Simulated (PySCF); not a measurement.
Family: H-ended aluminium nitride flakes. All species are isolated molecules in the gas phase. Each species was relaxed from one start; no search for lower structures was made at this level. Strings in code marks are SMILES.

The LUMO from two functionals at the same geometries (B3LYP-D3(BJ)/def2-SVP), both in PySCF: PBE-D3(BJ)/def2-SVP and CAM-B3LYP-D3(BJ)/def2-SVP. 

| species | PBE-D3(BJ)/def2-SVP (eV) | CAM-B3LYP-D3(BJ)/def2-SVP (eV) |
|---|---|---|
| aluminium nitride flake of 1 rings (benzene shape) `[NH]1[AlH][NH][AlH][NH][AlH]1` | -0.75 | 1.01 |
| aluminium nitride flake of 2 rings (naphthalene shape) `[NH]1[AlH][NH][Al]2[NH][AlH][NH][AlH][N]2[AlH]1` | -1.15 | 0.59 |
| aluminium nitride flake of 4 rings (pyrene shape) `[NH]1[AlH][N]2[AlH][NH][Al]3[NH][AlH][NH][Al]4[NH][AlH][N]([AlH]1)[Al]2[N]34` | -1.49 | 0.25 |

Over these rows, drawn at random from the members with no instability flagged (it was tested for open shells, ions and some series alone), PBE minus CAM-B3LYP-D3(BJ): mean -1.75 eV, from -1.77 eV to -1.73 eV.
